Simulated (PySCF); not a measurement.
Several orderings of computed values.

Species are written as SMILES; each is one conformer at its optimised geometry, gas phase (atoms past krypton carry core potentials, spin–orbit coupling is left out). Electronic properties by PySCF.

Dipoles, sizes and rotational constants follow the conformer. The torsions of the flexible species, by atom-mapped SMILES:
- `[CH:1]#[C:2][P@@H:3](=[Se:4])[c:5]1[cH:6][cH:7][cH:8][cH:9][cH:10]1`: C2–P3–C5–C6 -129°
- `[CH:1]#[C:2][SiH2:3][GeH2:4][GeH2:5][PH2:6]`: C2–Si3–Ge4–Ge5 -2°, Si3–Ge4–Ge5–P6 -179°, H–P6–Ge5–Ge4 -46°, H–P6–Ge5–Ge4 47°
- `[CH3:1][CH2:2][CH:3]1[CH2:4][Se:5][CH2:6]1`: C1–C2–C3–C4 180°
- `[CH3:1][CH2:2][C:3](=[Se:4])[CH2:5][CH3:6]`: C1–C2–C3–Se4 6°, C2–C3–C5–C6 91°
- `[CH3:1][C:2]([CH3:3])([CH3:4])[C:5]([CH3:6])([F:7])[F:8]`: C1–C2–C5–C6 179°

**Question.** Rank by lowest triplet excitation (Tamm–Dancoff), highest first (TDA B3LYP/def2-SVPD at PBE0-D3(BJ)/def2-SVP geometries).
A. `C=C[Si](Cl)(Cl)Cl`
B. `C#C[SiH2][GeH2][GeH2][PH2]`
C. `[CH3][Cd][SiH3]`
D. `C#C[P@@H](=[Se])C1=CC=CC=C1`

**Answer.** B (4.61 eV), C (4.26 eV), A (4.07 eV), D (3.65 eV).

**Question.** Rank by static isotropic polarisability, highest first (B3LYP/def2-SVPD at PBE0-D3(BJ)/def2-SVP geometries).
A. `CCC1C[Se]C1`
B. `C#C[SiH2][GeH2][GeH2][PH2]`
C. `C#C[P@@H](=[Se])C1=CC=CC=C1`
D. `[CH3][Cd][SiH3]`

**Answer.** B (152.9 au), C (148.7 au), A (88.1 au), D (83.2 au).

**Question.** Rank by smallest rotational constant, highest first (PBE0-D3(BJ)/def2-SVP).
A. `N#[C][In]([C]#N)[C]#N`
B. `C#C[SiH2][GeH2][GeH2][PH2]`
C. `[CH3][Cd][SiH3]`
D. `CCC1C[Se]C1`
E. `CCC(=[Se])CC`
F. `CC(C)(C)C(C)(F)F`

**Answer.** C (1.869 GHz), F (1.754 GHz), E (1.148 GHz), D (0.996 GHz), A (0.838 GHz), B (0.443 GHz).

**Question.** By how much do the two ends of that ranking differ?

**Answer.** By 1.426 GHz, between `[CH3][Cd][SiH3]` and `C#C[SiH2][GeH2][GeH2][PH2]`.

**Question.** Rank by HOMO–LUMO gap, highest first (B3LYP/def2-SVPD at PBE0-D3(BJ)/def2-SVP geometries).
A. `CCC1C[Se]C1`
B. `C#C[SiH2][GeH2][GeH2][PH2]`
C. `C#C[P@@H](=[Se])c1ccccc1`
D. `C=C[Si](Cl)(Cl)Cl`
E. `[CH3][Cd][SiH3]`

**Answer.** D (6.66 eV), B (5.98 eV), E (5.56 eV), A (5.09 eV), C (4.55 eV).

**Question.** By how much do the two ends of that ranking differ?

**Answer.** By 2.11 eV, between `C=C[Si](Cl)(Cl)Cl` and `C#C[P@@H](=[Se])c1ccccc1`.

**Question.** Rank by dipole moment, lowest first (B3LYP/def2-SVPD at PBE0-D3(BJ)/def2-SVP geometries).
A. `[CH3][Cd][SiH3]`
B. `C#C[SiH2][GeH2][GeH2][PH2]`
C. `CCC1C[Se]C1`
D. `C([P@H](c1ccccc1)=[Se])#C`

**Answer.** B (0.44 D), A (0.86 D), C (2.03 D), D (4.60 D).

**Question.** By how much do the two ends of that ranking differ?

**Answer.** By 4.16 D, between `C#C[P@@H](=[Se])c1ccccc1` and `C#C[SiH2][GeH2][GeH2][PH2]`.

**Question.** Rank by lowest singlet excitation, highest first (TDDFT B3LYP/def2-SVPD at PBE0-D3(BJ)/def2-SVP geometries).
A. `C=C[Si](Cl)(Cl)Cl`
B. `[CH3][Cd][SiH3]`
C. `C#C[SiH2][GeH2][GeH2][PH2]`
D. `CCC1C[Se]C1`

**Answer.** A (6.27 eV), C (5.41 eV), B (4.63 eV), D (3.84 eV).

**Question.** By how much do the two ends of that ranking differ?

**Answer.** By 2.43 eV, between `C=C[Si](Cl)(Cl)Cl` and `CCC1C[Se]C1`.

Wall times: PBE0-D3(BJ)/def2-SVP geometry optimisation (6 runs, 7 to 20 atoms), 15 s to 3.8 min each; TDDFT B3LYP/def2-SVPD (5 runs, 9 to 17 atoms), 18 s to 7.7 min each. They ran on one thread of AMD EPYC or Arm Neoverse V2 (where recorded). The times give a sense of scale, and aren't a controlled comparison. Some hosts were shared, so the times are rough.
